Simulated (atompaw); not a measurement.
B (Z = 5): PAW (atompaw) pseudisation with PBE, scalar-relativistic reference atom.

Input for atompaw 4.2.0.5:

```
B 5
GGA-PBE scalarrelativistic loggrid 1500 logderivrange -3 5 201
2 2 0 0 0 0
2 1 1
0 0 0
c
v
v
2
3.00 2.55 2.90 2.30
y
1.7
n
y
4.5
n
y
-0.1
y
1.8
n
custom polynom vanderbiltortho besselshape
3 0 ultrasoft
1.15
1.15
3.00
3.00
3.00
3.00
PWSCFOUT
UPFDX 0.0125d0 UPFXMIN -7.d0 UPFZMESH 5.d0
END
```

Command:

```bash
atompaw < B.input > B.log
```

Output (summary file):

```
Completed calculations for B (AE)

 Exchange-correlation type: GGA, Perdew-Burke-Ernzerhof

 Radial integration grid is logarithmic
 r0 =   1.4561695E-03 h =   7.2808477E-03   n =      1500 rmax =   8.0000000E+01

 Scalar relativistic calculation

 AEatom converged in  22 iterations
   nz     =   5.00
   delta  =       1.504123320293E-17

 All Electron Orbital energies:
  n  l      occupancy      energy
  1  0      2.0000000E+00 -1.3273129E+01
  2  0      2.0000000E+00 -6.9405349E-01
  2  1      1.0000000E+00 -2.6509610E-01

 Total energy
   Total                    :      -49.20639447742537

 ---
 Completed calculations for B (SC)

 Exchange-correlation type: GGA, Perdew-Burke-Ernzerhof

 Radial integration grid is logarithmic
 r0 =   1.4561695E-03 h =   7.2808477E-03   n =      1500 rmax =   8.0000000E+01

 Scalar relativistic calculation

 SCatom converged in   1 iterations
   nz     =   5.00
   delta  =       2.629800947846E-17

 Valence Electron Orbital energies:
  n  l      occupancy      energy
   2  0      2.0000000E+00 -6.9405349E-01
   2  1      1.0000000E+00 -2.6509610E-01

 Total energy
   Total                    :      -49.20639447679446
   Valence                  :      -10.96701809096594

 PAW parameters:
       lmax =            2
         rc =    3.0197718083114879
        irc =         1050
   rc_shape =    2.5539313071266898
    rc_vloc =    2.9117641995574455
    rc_core =    2.3062914638684973
   Vloc: Non norm-conserving form with l= 3;e=   0.0000E+00
   Projector type: polynomial pseudization + Vanderbilt ortho.
   Bessel compensation charge shape zeroed at   2.5539E+00

 Number of basis functions     6
 No.   n  nodes  l      Energy         Cp coeff         Occ
  1    2    1    0   -0.6940535E+00  0.7011101E+00  0.2000000E+01
  2  999    2    0    0.1700000E+01  0.1371351E+02  0.0000000E+00
  3    2    0    1   -0.2650961E+00 -0.1440136E+03  0.1000000E+01
  4  999    1    1    0.4500000E+01  0.2392742E+01  0.0000000E+00
  5  999    0    2   -0.1000000E+00  0.5546364E+03  0.0000000E+00
  6  999    1    2    0.1800000E+01  0.5853697E+01  0.0000000E+00

 Eigenvalues of overlap operator (in the basis of projectors):
    1        1.05652577E-01
    2        1.95558082E-01
    3        1.04119520E+00
    4        5.54456671E+01
    5        1.66968911E+02
    6        9.14314857E+03

 Orbital leakage outside PAW augmentation regions
   orb  is_core?  %out_of_sphere
   1 0    T           0.00
   2 0    F          11.38
   2 1    F          23.21

 Summary of PAW energies
   Total valence energy     :    -10.96701850469565
   Smooth energy            :      1.95627219030244
   One center               :    -12.92329069499809
   Smooth kinetic           :      1.88601995632851
   Vloc energy              :      0.43149646983016
   Smooth exch-corr         :     -1.37505170413621
   One-center xc            :     -6.22329779507417
```

The run took about 0.55 s on one core of a shared server CPU.
